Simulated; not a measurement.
PBE against CCSD(T) for MoH. Each level is taken at its own relaxed geometries (where no basis is named, def2-TZVP with def2 ECPs; no orbitals frozen; DFT functionals carry a dispersion term only where D3 is named).

The structure compared is the lowest at CCSD(T) among those that both levels reach and that pass the checks made (modes over 15 cm⁻¹, clear bonding, no singlet with degenerate open orbitals and, where defined, T1 under 0.022 for singlets or 0.03 for open shells and <S²> within 0.1 of the pure value). Its geometry at PBE:

```xyz
2

Mo    -0.0389    -0.0059    -0.8556
H      0.0389     0.0059     0.8556
```
Charge 0, spin multiplicity 6.

```json
[
 {"quantity": "mean Mo–H bond of the sextet (Å)", "PBE": "1.713", "r2SCAN": "1.714", "B3LYP (VWN5)": "1.720", "PBE0": "1.714", "CCSD(T)": "…"},
 {"quantity": "highest mode of the sextet (cm⁻¹)", "PBE": "1783", "r2SCAN": "1784", "B3LYP (VWN5)": "1775", "PBE0": "1784", "CCSD(T)": "…"}
]
```

Task: Estimate the withheld CCSD(T) values from the levels shown.

Result: 
- mean Mo–H bond of the sextet (Å), CCSD(T): 1.719
- highest mode of the sextet (cm⁻¹), CCSD(T): 1795

PBE − CCSD(T): mean Mo–H bond of the sextet (Å) -0.006; highest mode of the sextet (cm⁻¹) -12.

Open shells are unrestricted. CCSD(T) started from a stationary point reached with PBE0/def2-TZVP with def2 ECPs. Multiplicity 2 is left out (<S²> = 2.761 for the reference determinant at CCSD(T)). Multiplicity 4 is left out (<S²> = 4.780 for the reference determinant at CCSD(T)). Multiplicity 8 is left out (a loose contact at CCSD(T)). The multiplicity alone is fixed; the levels may sit in different spatial states. 

CCSD(T) is a level with limits of its own, so these are differences from it and not errors. Differences are taken before rounding.
Like structures have the same bonds, angles within 12° and torsions within 30°; open shells and d-metal species must also agree within 0.045 Å and 12 % in the top mode, and such a diatomic may not be both longer by over 0.015 Å and stiffer by over 3 % at one level, to screen out the grossest mismatches of electronic state.
Spin–orbit coupling is left out, which matters for heavy atoms.
CCSD(T): Frozen orbitals beyond the core potentials: 0.
Bonds are judged by distance (1.2 times the sum of covalent radii, 1.32 for bridging hydrogen, 1.5 where pieces are held stiffly; atoms across a flat four-ring of two O, N, S or halogen bridges, and doubly bridged s-block atoms, are not joined).
